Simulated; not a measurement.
Final energies of [AlH2]+ ([AlH2+]) in kcal/mol relative to the state "singlet", each level at its own relaxed geometry (unnamed code in def2-TZVP; correlated levels with the program's default frozen cores; open shells unrestricted; singlets unrestricted at PBE, unrestricted at r2SCAN, unrestricted at B3LYP (VWN5), unrestricted at PBE0, unrestricted at CCSD(T)). An optimiser finds the nearest stationary point, so a lower structure may exist.

The multiplicity alone is fixed; the levels may sit in different spatial states of the open shells.

CCSD(T) started from a stationary point reached with PBE0/def2-TZVP, and so inherits that basin.

The structure taken as zero, at frozen-core CCSD(T)/def2-TZVP:

```xyz
3

Al     0.0000     0.0000    -0.0001
H      0.2445    -1.5278     0.0859
H     -0.2445     1.5278    -0.0858
```
Charge +1, spin multiplicity 1.

```tsv
state	ends at CCSD(T) as	PBE	r2SCAN	B3LYP (VWN5)	PBE0	CCSD(T)
singlet	bonds of the start, linear (D∞h)	0.0	0.0	0.0	0.0	0.0
triplet	bonds of the start, bent, 64°, with the ligands H···H only 1.84 Å apart (C2v)	62.7	60.5	66.0	64.0	[?]
```

Task: Estimate the withheld CCSD(T) energies.

Result: 
- triplet, CCSD(T): 69.4
